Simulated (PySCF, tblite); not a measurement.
Isomers of C6H10FS (doublet state), one GFN2-xTB conformer each. Single-point energies are computed at B3LYP/pcH-1 (PySCF, gas phase, no added dispersion term), electronic only. GFN2-xTB treats the open shell by occupation alone, and not every SCF solution was tested for stability.

| SMILES | GFN2-xTB relative energy (kcal/mol) |
| --- | --- |
| F[CH]C[C@H]1CCSC1 | 0.0 |
| FC[CH][C@H]1CCSC1 | 0.2 |

Conformers: `[F:1][CH:2][CH2:3][C@H:4]1[CH2:5][CH2:6][S:7][CH2:8]1` (doublet state) with F1–C2–C3–C4 74°, C2–C3–C4–C5 65°, C3–C4–C5–C6 172°, C4–C5–C6–S7 -38°, C5–C6–S7–C8 14°, C6–S7–C8–C4 14°; `[F:1][CH2:2][CH:3][C@H:4]1[CH2:5][CH2:6][S:7][CH2:8]1` (doublet state) with F1–C2–C3–C4 107°, C2–C3–C4–C5 154°, C3–C4–C5–C6 171°, C4–C5–C6–S7 -33°, C5–C6–S7–C8 5°, C6–S7–C8–C4 24°.

Question: What does B3LYP/pcH-1 give for the same structures?

Answer: 
```csv
SMILES,B3LYP/pcH-1 E (Eh),B3LYP/pcH-1 (kcal/mol),GFN2-xTB (kcal/mol),point group
F[CH]C[C@H]1CCSC1,-732.66002,0.0,0.0,C1
FC[CH][C@H]1CCSC1,-732.65910,0.6,0.2,C1
```

Both levels put the same isomer lowest. Neighbours under 5.0 kcal/mol apart (F[CH]C[C@H]1CCSC1 and FC[CH][C@H]1CCSC1) can change places with a better method, another conformer or zero-point energy.

Question: What happens when harmonic zero-point energies from GFN2-xTB frequencies are added?

Answer: 
```tsv
SMILES	ZPE (kcal/mol)	electronic (kcal/mol)	with ZPE (kcal/mol)
F[CH]C[C@H]1CCSC1	91.3	0.0	0.0
FC[CH][C@H]1CCSC1	90.8	0.6	0.2
```

The zero-point energies span 0.5 kcal/mol. The order is unchanged.

Wall-clock times with 18 atoms in the input: PySCF (2 runs), 3 to 3.2 min each. They ran on one thread of AMD EPYC or Arm Neoverse N1. The times give a sense of scale. The hosts were shared with other jobs, which can slow a run.
